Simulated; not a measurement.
The gradient vanishes at this geometry of [GeH3(OH)2]−.

```xyz
8

Ge    -0.0320     0.0000    -0.0129
O      0.0736     0.0000     1.9469
H     -0.8224     0.0000     2.2926
O      0.0273     0.0000    -1.9771
H      0.9537     0.0000    -2.2225
H      1.5306     0.0000     0.0245
H     -0.8654     1.3204    -0.0258
H     -0.8654    -1.3204    -0.0258
```
Charge -1, spin multiplicity 1.

Question: Minimum or saddle, according to PBE0-D3(BJ)/def2-TZVPD, restricted?

Answer: First-order saddle, 150i cm⁻¹. Modes (cm⁻¹): 150i, 109, 204, 269, 422, 433, 714, 739, 745, 857, 880, 967, 994, 1978, 1989, 2004, 3866, 3900. The lowest imaginary mode moves mainly H5. Stepping along it and relaxing lowers the energy by 0.27 kcal/mol: the bonds are kept, in a shape that is trigonal bipyramidal, trans O/O (that point against this one: another conformation, H–Ge–O–H torsions 48/69/70/173° against 0/58/122/180°), and the point group is then C2 (minimum). The finite-difference Hessian keeps the D3 coordination weights fixed.
